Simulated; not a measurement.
Results of a calculation; reference values are marked as such.
Correlation energies from several functionals, in hartree. Species: Eu2+ [Xe] 4f7; Eu [Xe] 4f7 6s2. Level of theory: non-relativistic Kohn-Sham, PBE, spin-polarised, spherical densities, point nucleus (a radial shooting solver on a logarithmic mesh with Libxc functionals). Every spin shell is full or empty, so the densities are truly spherical. Functionals are evaluated on that one density, not self-consistently.

functional,Eu2+,Eu
PW92,-6.1122,-6.1731
VWN5,-6.1385,-6.1993
PBE,-3.4902,-3.5224
LYP,-3.2035,-3.2452
PW91,-3.7618,-3.7955
AM05,-5.7268,-5.7796
OP (B88),-3.1279,-3.1549
TPSS,-3.4913,-3.5245
revTPSS,-3.5257,-3.5633
SCAN,-3.5192,-3.5685
r2SCAN,-3.5356,-3.5850
B95,-4.3116,-4.3433

Time and hardware: two timed runs behind this needed 0.25 s of wall time each, on one thread (processor not recorded).
